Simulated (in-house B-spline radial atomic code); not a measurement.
Radial electron density of Ra II (Ra+), [Ar] 3d10 4s2 (4p1/2)1 (4p3/2)4 4d10 4f14 5s2 5p6 5d10 6s2 6p6 7s2. Method: Dirac-Kohn-Sham LDA VWN5, spherical fractional occupations, Fermi nucleus of rms radius 5.7211 fm. Calculated with a B-spline radial code for spherical atoms.

Columns: r (bohr), 4πr²n(r) (electrons per bohr), bar.

```
0.000363    4.162 #
0.000459    5.925 ##
 0.00058    8.364 ##
0.000733    11.72 ###
0.000927    16.29 ####
 0.00117    22.37 ######
 0.00148    30.42 ########
 0.00187    40.69 ###########
 0.00237    53.63 ##############
 0.00299    68.69 ##################
 0.00378    85.66 #######################
 0.00478    103.1 ###########################
 0.00604    118.6 ###############################
 0.00764    129.5 ##################################
 0.00966    133.2 ###################################
  0.0122    129.2 ##################################
  0.0154    121.3 ################################
  0.0195    116.9 ###############################
  0.0247    124.6 #################################
  0.0312    144.6 ######################################
  0.0394    164.4 ############################################
  0.0498    166.1 ############################################
  0.0629    147.8 #######################################
  0.0796    134.8 ####################################
   0.101    148.1 #######################################
   0.127    160.9 ###########################################
   0.161    136.4 ####################################
   0.203      101 ###########################
   0.257    101.8 ###########################
   0.325    110.4 #############################
    0.41    83.19 ######################
   0.519    48.31 #############
   0.656    36.22 ##########
   0.829     29.8 ########
    1.05    18.83 #####
    1.32    11.33 ###
    1.67    7.598 ##
    2.12    4.484 #
    2.67    2.211 #
    3.38    1.154 
    4.27   0.6561 
     5.4   0.2686 
    6.83  0.06031 
    8.63 0.006435 
    10.9 0.0002851 
    13.8 4.208e-06
```

On this grid the curve has 4 maxima, near 0.00966, 0.0498, 0.127, 0.325 bohr.

The 4p3/2 radial function P(r) = rR(r), positive near the nucleus, with its small component Q(r) (sign convention: Q ≈ (P' + κP/r)/2c):

```json
{"r (bohr)": "0.00058", "P": "0.001893", "Q": "-0.0003123"}
{"r (bohr)": "0.000927", "P": "0.00453", "Q": "-0.0007491"}
{"r (bohr)": "0.00148", "P": "0.01072", "Q": "-0.001777"}
{"r (bohr)": "0.00237", "P": "0.02512", "Q": "-0.004176"}
{"r (bohr)": "0.00378", "P": "0.05707", "Q": "-0.009535"}
{"r (bohr)": "0.00604", "P": "0.1251", "Q": "-0.02108"}
{"r (bohr)": "0.00966", "P": "0.2575", "Q": "-0.04415"}
{"r (bohr)": "0.0154", "P": "0.4744", "Q": "-0.0841"}
{"r (bohr)": "0.0247", "P": "0.7279", "Q": "-0.1392"}
{"r (bohr)": "0.0394", "P": "0.7554", "Q": "-0.1778"}
{"r (bohr)": "0.0629", "P": "0.1357", "Q": "-0.1364"}
{"r (bohr)": "0.101", "P": "-0.9446", "Q": "0.006548"}
{"r (bohr)": "0.161", "P": "-0.752", "Q": "0.09963"}
{"r (bohr)": "0.257", "P": "1.219", "Q": "0.02186"}
{"r (bohr)": "0.41", "P": "1.785", "Q": "-0.04662"}
{"r (bohr)": "0.656", "P": "0.5773", "Q": "-0.019"}
{"r (bohr)": "1.05", "P": "0.03977", "Q": "-0.001336"}
```

Time and hardware: the calculation behind this needed 1.6 s of wall time on one thread (processor not recorded).
